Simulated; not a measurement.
Values are calculated unless marked as measured or tabulated.
All-electron atom: Bh III in [Rn] 5f14 6d4 7s1 (the NIST ground configuration). Code: a radial shooting solver on a logarithmic mesh with Libxc functionals. Model: Dirac Kohn-Sham, LDA (Slater exchange, Perdew-Wang correlation), spin-unpolarised, spherical densities, finite nucleus; open shells fill j = l - 1/2 first; Fermi nuclear charge, rms radius 5.97 fm (estimated from 0.836 A^(1/3) + 0.57 fm).

Normalised radial functions P(r) = r R(r) (large component), r in bohr:

```
   r/bohr * 6s1/2, o 6p1/2, + 5f7/2 (the largest magnitude, 1.15, reaches the edge; | marks zero, & curves that meet)
 0.002221                             +o  *
  0.00301                             + o *
 0.004112                             + o *
 0.005618                             +  o*
 0.007675                             + * o
   0.0104                             +*   o
  0.01421                           * +    o
  0.01941                         *   +    o
  0.02631                       *     +   o
  0.03594                        *    |&
  0.04911                          o  * +
  0.06709                      o      |   + *
  0.09092                       o     |      +*
   0.1242                             |&          +
   0.1697                   *         |        o     +
   0.2318                     *       |      o     +
   0.3142                      o      | +    *
   0.4292               &             |               *
   0.5864   +                        &|
   0.8011  +   *                      |                   o
    1.086  *       +                  |                         o
    1.483              *    +         |                 o
    2.026                        *+   |      o
    2.746                            &| o
    3.752                             &
    5.125                             &
    7.002                             &
```

6s1/2: eigenvalue -114.78 eV, 5 radial nodes at r = 0.0114, 0.0490, 0.127, 0.276, 0.580 bohr, <r> = 1.06 bohr, 90 % of the charge inside 1.49 bohr. 6p1/2: eigenvalue -83.739 eV, 4 radial nodes at r = 0.0394, 0.119, 0.274, 0.596 bohr, <r> = 1.15 bohr, 90 % of the charge inside 1.64 bohr. 5f7/2: eigenvalue -51.688 eV, 1 radial node at r = 0.330 bohr, <r> = 0.844 bohr, 90 % of the charge inside 1.30 bohr.

Cost: the calculation behind this took 0.16 s on one thread (processor not recorded).
